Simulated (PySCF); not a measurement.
**[Dy(H2CO)2]3+: from a saddle point downhill**

PySCF 2.14.0, RKS PBE, Dy lcecp-1-SVP with ECP55, O def2-SVP, C def2-SVP, H def2-SVP; non-relativistic Hamiltonian with scalar-relativistic core potentials where named; density fitting; no spin-orbit coupling. Relaxed within the symmetry of its start, the geometry (D2h) is

```xyz
9

Dy    0.0000    0.0000    0.0000
O     0.0000    0.0000    2.1714
C     0.0000    0.0000    3.4356
H     0.9735    0.0000    3.9896
H    -0.9735    0.0000    3.9896
O     0.0000    0.0000   -2.1714
C     0.0000    0.0000   -3.4356
H     0.9735    0.0000   -3.9896
H    -0.9735    0.0000   -3.9896
```

and its lowest harmonic modes are -173, -54, -38, 237, 241, 243 cm⁻¹ (negative: unstable). It was moved along the lowest mode and relaxed again, within the group D2 that the move left.

(1) Where does it end, and how much lower?

(2) How do the contacts change?

(3) Is the end a minimum?

An lcecp potential fixes the number of 4f electrons, so in runs with it no electron can move into or out of that shell.

State: singlet in the valence, with the 4f electrons in the core potential.

Results:

(1) In D2d, 0.053 eV lower, after 13 steps:
```xyz
9

Dy    0.0000    0.0000    0.0000
O     0.0000    0.0000    2.1707
C     0.0000    0.0000    3.4336
H     0.6902   -0.6869    3.9876
H    -0.6902    0.6869    3.9876
O     0.0000    0.0000   -2.1707
C     0.0000    0.0000   -3.4336
H     0.6902    0.6869   -3.9876
H    -0.6902   -0.6869   -3.9876
```

(2) 
```csv
contact,saddle (Å),end (Å)
Dy1–O2 (H2CO),2.171,2.171
Dy1–O6 (H2CO),2.171,2.171
```


(3) Probably not: 2 of the modes stay unstable (below −25 cm⁻¹), though so soft as to be near the noise; lowest modes -36, -36, 168, 240, 240, 260 cm⁻¹.

Run times: 4 timed runs behind this (inputs of 9 atoms) took 86 s to 3.2 min of wall time each, on 2 threads of AMD EPYC 7571. The hosts were shared, so the times are rough.
